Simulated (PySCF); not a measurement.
Geometry:
```
atom   x (Å)   y (Å)   z (Å)
  C1  -2.781   0.083   0.195
  N2  -1.464  -0.217  -0.267
  C3  -0.572   0.669  -0.300
 Si4   1.165   0.216  -0.884
  C5   2.222  -0.019   0.694
  N6   3.256   0.597   1.057
  H7  -3.485  -0.167  -0.601
  H8  -2.999  -0.566   1.044
  H9  -2.916   1.134   0.491
 H10  -0.786   1.703   0.026
 H11   1.723   1.342  -1.646
 H12   1.163  -1.031  -1.639
 H13   1.900  -0.796   1.389
 H14   3.573   1.328   0.420
```

PySCF 2.14.0 with density-fitted response routines calculation with coordinates at the GFN2-xTB level and GIAO PBE0/pcSseg-1 shieldings; a single conformation, one averaged value for each set of equivalent atoms, no relativistic terms, in vacuum.

Referencing at the same level of theory: TMS for ¹³C (σ = 186.93 ppm) and ¹H (σ = 31.72 ppm) and ²⁹Si (σ = 349.16 ppm); ¹⁵N (σ = 267.73 ppm) vs NH3.

```csv
atoms,nucleus,count,Hirshfeld charge,δ (ppm)
C3,¹³C,1,-0.05,174.6
H10,¹H,1,0.03,8.71
Si4,²⁹Si,1,0.34,-51.5
C5,¹³C,1,-0.04,?
H13,¹H,1,0.04,9.21
N6,¹⁵N,1,-0.22,460.4
H7/H8/H9,¹H,3,0.05,3.94
H14,¹H,1,0.11,13.61
C1,¹³C,1,-0.07,?
H11/H12,¹H,2,-0.07,4.34
N2,¹⁵N,1,-0.13,?
```

Estimate the values marked ?.

Answers


- C5: 190.0 ppm, carbon bonded to N, Si, H
- C1: 58.3 ppm, carbon bonded to N, 3 H
- N2: 462.5 ppm, nitrogen bonded to 2 C

The OH or NH signal is concentration- and solvent-dependent in practice; the value given is the gas-phase one. Shifts are as computed. Against solution values, carbons near 30 ppm lie about +3 ppm off and those near 130 ppm about +5 ppm. Of 1211 compounds with measured shifts, 218 miss one by over three times the rms of a fit or turn the order of signals round; such compounds aren't used in these exercises. Experimental scales use liquid or dissolved standards, which lie at an offset from isolated NH3 (liquid NH3: subtract about 20 ppm). Unscaled 15N shifts of sp2 nitrogen come out 20 to 40 ppm too high even then.

Run time: the PBE0/pcSseg-1 NMR shielding run behind this (14 atoms in its input) needed 14 s (wall time) on one thread of Arm Neoverse V1, with a peak memory of 0.7 GiB. The host was shared with other jobs.
